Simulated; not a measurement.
Reactions of CH₆ClGaSi (`C[SiH2][GaH][Cl]`).

Gas-phase electronic energies from the program, PBE0-D4/def2-TZVP geometries. CCSD(T)/CBS is the MP2 limit (def2-TZVPP, def2-QZVPP) plus CCSD(T) − MP2 in def2-TZVPP, frozen cores. This one scheme is used for every species. Double bonds are as drawn, so ΔE can hold a change between cis and trans. Functionals use def2-TZVPP. B3LYP here is the variant with VWN-RPA as its local correlation; programs differ in this. For Ga, Ge outer-core shells are correlated without core-valence functions, which leaves a few kJ/mol of doubt a bond. Scalar relativity is left out up to krypton. One conformer a species, not always the lowest.

```tsv
reaction	PBE-D4 (eV)	B3LYP-D4 (eV)	CCSD/CBS(def2) (eV)	ωB97X-V (eV)	CCSD(T)/CBS(def2) (eV)
`C[SiH2][GaH][Cl]` + CH₃SH → `C[S][GaH][Cl]` + `C[SiH3]`	-0.73	-0.79	-0.81	-0.79	-0.82
`C[SiH2][GaH][Cl]` + `[NH2][AlH2]` → `C[SiH2][NH][AlH2]` + `[Cl][GaH2]`	-0.21	-0.35	-0.40	-0.41	-0.39
`C[SiH2][GaH][Cl]` + `COC(C)=O` → `C[SiH2]OC(C)=O` + `[CH3][GaH][Cl]`	-1.34	-1.50	-1.63	-1.53	-1.61
`C[SiH2][GaH][Cl]` + `O[CH](F)[GeH2][F]` → `C[SiH2][GaH][CH](O)F` + `[F][GeH2][Cl]`	0.53	0.56	0.58	0.55	0.57
`C[SiH2][GaH][Cl]` + H₂ → `[Cl][GaH2]` + `C[SiH3]`	0.12	0.01	-0.04	-0.06	0.01
`C[SiH2][GaH][Cl]` + H–F → `[F][GaH][Cl]` + `C[SiH3]`	-0.60	-0.74	-0.71	-0.82	-0.68
`C[SiH2][GaH][Cl]` + `[SH][GeH3]` → `C[SiH2][GeH2][SH]` + `[Cl][GaH2]`	-0.01	-0.02	-0.02	-0.03	-0.02
`C[SiH2][GaH][Cl]` + `F/C=C\CF` → `C/C(F)=C/CF` + `[SiH3][GaH][Cl]`	0.11	0.11	0.12	0.09	0.12
`C[SiH2][GaH][Cl]` + `[F][Al]([F])[F]` → `C[SiH2][Al]([F])[F]` + `[F][GaH][Cl]`	0.83	0.93	1.02	0.84	1.01
```

Largest T1 diagnostic: 0.014, for `COC(C)=O`.

Wall-clock times of runs on species here (2 to 14 atoms): PBE-D4/def2-TZVPP single point (23 runs), 0.1 to 5 s each on 2 to 4 threads, plus one NVIDIA H100 GPU for 2 of the runs; PBE0-D4/def2-TZVP vibrational analysis (17 runs), 0.15 s to 4.2 min each on 2 to 4 threads, plus one NVIDIA H100 GPU for one of the runs. They ran on various AMD EPYC, Arm Neoverse and Intel Xeon processors (where recorded). Some hosts and some GPUs were shared, so the times are rough. The program was a development build.
